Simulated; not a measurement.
The mendelevium ion Md3+, 98 electrons, occupied as [Hg] 5f13 6p5 (not the ground configuration). Calculated with a radial shooting solver on a logarithmic mesh with Libxc functionals: scalar-relativistic Kohn-Sham, PBE, spin-polarised, spherical densities, finite nucleus; open shells are filled with parallel spins first (spin-orbit coupling, left out, can overturn this in heavy ions); Fermi nuclear charge, rms radius 5.89 fm (estimated from 0.836 A^(1/3) + 0.57 fm).

X-ray form factor f0, the Fourier transform of the density (f0(0) = 98):

sin(theta)/lambda (1/angstrom),f0 (electrons)
0.05,97.142
0.1,94.700
0.15,91.030
0.2,86.591
0.25,81.824
0.3,77.071
0.4,68.378
0.5,61.145
0.6,55.223
0.8,46.174
1,39.577
1.25,33.351
1.5,28.339
2,20.620

The run behind this took 0.4 s of wall time on one thread (processor not recorded).
